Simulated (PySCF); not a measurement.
PySCF was given this input:
```python
from pyscf import gto, scf

mol = gto.Mole()
mol.atom = '''
    N     0.62299801   -1.54036233    0.08250806
    Si    1.73964170   -0.32533015   -0.18897763
    N     1.11405294    1.22550422   -0.16891072
    Si   -0.60285170    1.73300251    0.00928528
    N    -1.49639650    0.25526403   -0.12757313
    Si   -1.16019011   -1.39605226    0.27350873
    H     0.95028882   -2.49475643    0.13332461
    H     3.13092010   -0.59443914   -0.43434845
    H     1.74763573    2.00385493   -0.28412092
    H    -0.88752388    2.57630217   -1.14445312
    H    -0.67403132    2.35717295    1.32784228
    H    -2.47003439    0.41044644   -0.34095973
    H    -1.73856370   -2.26547213   -0.74299525
    H    -1.41567068   -1.73863140    1.67011209
'''
mol.basis = '3-21g'
mol.charge = 1
mol.verbose = 4
mol.build()

mf = scf.RHF(mol)
mf.kernel()
```

### Question
What is the computed total energy (HF/3-21G (PySCF))?

### Answer
-1029.2341 Eh

### Question
What is the computed nuclear repulsion energy (HF/3-21G)?

### Answer
458.3069 Eh

### Question
What HOMO-LUMO gap does HF/3-21G give?

### Answer
12.00 eV

### Question
What is the computed number of basis functions (HF/3-21G)?

### Answer
82

### Question
What is the computed Mulliken (on the basis functions themselves) charges in atom order (HF/3-21G)?

### Answer
N1 -1.30, Si2 1.66, N3 -1.30, Si4 1.51, N5 -1.33, Si6 1.51, H7 0.40, H8 -0.12, H9 0.40, H10 -0.20, H11 -0.21, H12 0.38, H13 -0.20, H14 -0.21
